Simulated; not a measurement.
The numbers below are computed, except where a source is named.
At LXXXII, configuration [He] 2s2.

Code: a radial shooting solver on a logarithmic mesh with Libxc functionals. Model: scalar-relativistic Kohn-Sham, PBEsol, spin-polarised, spherical densities, finite nucleus; Fermi nuclear charge, rms radius 5.5391 fm.

Energy parts (Ry):
part                       energy
total                 -20019.5751
kinetic                25124.7600
electron-nucleus      -45461.7317
Hartree                  475.9280
exchange-correlation    -158.5314

Orbitals (lengths in bohr, moments of r in powers of bohr; <r^-3> diverges for s and p1/2):
orbital  occ.  eigenvalue (Ry)  <1/r>       <r^4>      <r>  <r^-3>
1s          2        -7836.071  107.4   2.899e-07  0.01524       -
2s          2        -1958.596  26.31  0.00003522  0.06196       -

The highest occupied level is 2s at -26648 eV. The density falls to 0.001 e/bohr^3 at r = 0.25 bohr. The electron density at the nucleus is 3.715e+06 e/bohr^3 (large components only). For comparison, the ionisation energy in NIST's Atomic Spectra Database is 26730 eV (theoretical). In exact Kohn-Sham theory the highest level is minus the ionisation energy, but local and semilocal functionals leave it too shallow, through self-interaction and a potential that decays too fast; potentials with the right tail come closer. Summed over all electrons, <r^2> = 0.009729 bohr^2, which gives a Langevin (diamagnetic) susceptibility term of -0.00771 x 10^-6 cm^3/mol.

Beside tabulated values, note that scalar-relativistic runs lack spin-orbit coupling.

Cost: the calculation behind this took 0.07 s of wall time on one thread (processor not recorded).
